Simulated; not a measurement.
Results of a calculation; reference values are marked as such.
Trend from Hf2+ to Rn2+: ionisation energy by Delta-SCF between NIST ground configurations, and size. Level of theory: Dirac Kohn-Sham, PBE, spin-unpolarised, spherical densities, finite nucleus; open shells fill j = l - 1/2 first; Fermi nuclear charge, rms radius of each element as measured or else 0.836 A^(1/3) + 0.57 fm (a radial shooting solver on a logarithmic mesh with Libxc functionals).

Hf2+: configuration [Xe] 4f14 5d2; configuration of the ion [Xe] 4f14 5d1; IE (eV) 22.057; NIST (eV) 22.55; kind theory; -e(HOMO) (eV) 16.901 (5d3/2); outermost 5d3/2; <r> outermost (bohr) 2.09
Ta2+: configuration [Xe] 4f14 5d3; configuration of the ion [Xe] 4f14 5d2; IE (eV) 23.864; NIST (eV) 23; kind theory; -e(HOMO) (eV) 18.507 (5d3/2); outermost 5d3/2; <r> outermost (bohr) 1.96
W2+: configuration [Xe] 4f14 5d4; configuration of the ion [Xe] 4f14 5d3; IE (eV) 25.645; NIST (eV) 26.0; kind semi-emp.; -e(HOMO) (eV) 20.078 (5d3/2); outermost 5d3/2; <r> outermost (bohr) 1.86
Re2+: configuration [Xe] 4f14 5d5; configuration of the ion [Xe] 4f14 5d4; IE (eV) 26.426; NIST (eV) 27; kind theory; -e(HOMO) (eV) 20.774 (5d5/2); outermost 5d5/2; <r> outermost (bohr) 1.82
Os2+: configuration [Xe] 4f14 5d6; configuration of the ion [Xe] 4f14 5d5; IE (eV) 28.125; NIST (eV) 25; kind theory; -e(HOMO) (eV) 22.262 (5d5/2); outermost 5d5/2; <r> outermost (bohr) 1.73
Ir2+: configuration [Xe] 4f14 5d7; configuration of the ion [Xe] 4f14 5d6; IE (eV) 29.797; NIST (eV) 28; kind theory; -e(HOMO) (eV) 23.726 (5d5/2); outermost 5d5/2; <r> outermost (bohr) 1.65
Pt2+: configuration [Xe] 4f14 5d8; configuration of the ion [Xe] 4f14 5d7; IE (eV) 31.449; NIST (eV) 29; kind theory; -e(HOMO) (eV) 25.171 (5d5/2); outermost 5d5/2; <r> outermost (bohr) 1.58
Au2+: configuration [Xe] 4f14 5d9; configuration of the ion [Xe] 4f14 5d8; IE (eV) 33.083; NIST (eV) 30; kind theory; -e(HOMO) (eV) 26.602 (5d5/2); outermost 5d5/2; <r> outermost (bohr) 1.52
Hg2+: configuration [Xe] 4f14 5d10; configuration of the ion [Xe] 4f14 5d9; IE (eV) 34.704; NIST (eV) 34.49; kind exp.; -e(HOMO) (eV) 28.022 (5d5/2); outermost 5d5/2; <r> outermost (bohr) 1.47
Tl2+: configuration [Xe] 4f14 5d10 6s1; configuration of the ion [Xe] 4f14 5d10; IE (eV) 30.127; NIST (eV) 29.852; kind exp.; -e(HOMO) (eV) 25.354 (6s1/2); outermost 6s1/2; <r> outermost (bohr) 2.28
Pb2+: configuration [Hg]; configuration of the ion [Xe] 4f14 5d10 6s1; IE (eV) 32.392; NIST (eV) 31.937; kind exp.; -e(HOMO) (eV) 27.419 (6s1/2); outermost 6s1/2; <r> outermost (bohr) 2.18
Bi2+: configuration [Hg] 6p1; configuration of the ion [Hg]; IE (eV) 25.363; NIST (eV) 25.571; kind exp.; -e(HOMO) (eV) 20.896 (6p1/2); outermost 6p1/2; <r> outermost (bohr) 2.44
Po2+: configuration [Hg] 6p2; configuration of the ion [Hg] 6p1; IE (eV) 27.576; NIST (eV) 27; kind semi-emp.; -e(HOMO) (eV) 22.901 (6p1/2); outermost 6p1/2; <r> outermost (bohr) 2.32
At2+: configuration [Hg] 6p3; configuration of the ion [Hg] 6p2; IE (eV) 26.073; NIST (eV) 26.58; kind semi-emp.; -e(HOMO) (eV) 21.641 (6p3/2); outermost 6p3/2; <r> outermost (bohr) 2.44
Rn2+: configuration [Hg] 6p4; configuration of the ion [Hg] 6p3; IE (eV) 28.114; NIST (eV) 29; kind semi-emp.; -e(HOMO) (eV) 23.486 (6p3/2); outermost 6p3/2; <r> outermost (bohr) 2.33

Reference values: NIST Atomic Spectra Database (exp. = measured, semi-emp. = semi-empirical, theory = theoretical value adopted there). Spin polarisation and multiplet splitting are left out, so open shells lie too high by an amount that depends on their filling.

Beside tabulated values, note that spin-unpolarised runs miss the spin-polarisation part of the exchange energy of open shells.

Cost: 30 timed runs behind this took 0.16 to 0.19 s of wall time each (median 0.17 s), on one thread (processor not recorded).
